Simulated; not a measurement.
Reactions of CdFH2N, SMILES `[NH2][Cd][F]`.

Calculated with an electronic-structure code (gas phase, PBE0-D4/def2-TZVP geometries, no zero-point term in ΔE). CCSD(T)/CBS is the MP2 limit (def2-TZVPP, def2-QZVPP) plus CCSD(T) − MP2 in def2-TZVPP, frozen cores. This one scheme is used for every species. Functionals use def2-TZVPP. Elements past krypton have def2 core potentials. For Br, Cd, Ge, In outer-core shells are correlated without core-valence functions, which leaves a few kJ/mol of doubt a bond. Scalar relativity is left out up to krypton. One conformer a species, not always the lowest.

```
                                                                   reaction  ωB97X-V (eV)  B2PLYP (eV)  PBE0-D4 (eV)
                                 `[NH2][Cd][F]` + HCl → `[F][Cd][Cl]` + NH₃         -1.31        -1.24         -1.30
                               `[NH2][Cd][F]` + H₂S → `[NH2][Cd][SH]` + H–F         -0.45        -0.48         -0.59
                             `[NH2][Cd][F]` + CH₃SH → `C[S][Cd][NH2]` + H–F         -0.29        -0.33         -0.44
                                  `[NH2][Cd][F]` + H–F → `[F][Cd][F]` + NH₃         -0.44        -0.36         -0.34
    `[NH2][Cd][F]` + `C[CH2][InH][OH]` → `C[CH2][Cd][NH2]` + `[OH][InH][F]`         -0.18        -0.23         -0.19
                               `[NH2][Cd][F]` + HBr → `[NH2][Cd][Br]` + H–F         -1.04        -1.05         -1.14
  `[NH2][Cd][F]` + `C[CH2][GeH2][Cl]` → `C[CH2][Cd][F]` + `[NH2][GeH2][Cl]`         -0.18        -0.24         -0.22
`[NH2][Cd][F]` + `CO[SiH2]S[SiH2]OC` → `C[O][Cd][NH2]` + `CO[SiH2]S[SiH2]F`          0.07        -0.01          0.06
                      `[NH2][Cd][F]` + `O[SiH3]` → `[F][Cd][O][SiH3]` + NH₃         -0.33        -0.29         -0.27
                `[NH2][Cd][F]` + `COB(Br)Br` → `[NH2][Cd][Br]` + `COB(F)Br`         -1.79        -1.80         -1.80
```

Q: Give the CCSD(T)/CBS values in the same order. (Best estimate.)

A: Computed: -1.29, -0.58, -0.44, -0.33, -0.18, -1.15, -0.16, 0.04, -0.30, -1.76 eV.

Largest T1 diagnostic: 0.018, for `[F][Cd][F]`.

Wall-clock times of runs on species here (2 to 17 atoms): PBE0-D4/def2-TZVPP single point (25 runs), 0.15 to 4.9 s each on 2 to 4 threads, plus one NVIDIA H100 GPU for 2 of the runs; CCSD(T)/def2-QZVPP single point (7 runs), 0.75 to 14 s each on 2 to 4 threads, plus one NVIDIA H100 GPU for one of the runs; PBE0-D4/def2-TZVP relaxation (25 runs), 0.6 s to 2.8 min each on 2 to 4 threads, plus one NVIDIA H100 GPU for 2 of the runs; PBE0-D4/def2-TZVP vibrational analysis (22 runs), 1.2 s to 2.6 min each on 2 to 4 threads. They ran on various AMD EPYC, Arm Neoverse and Intel Xeon processors (where recorded). Some hosts and some GPUs were shared, and the program was a development build.
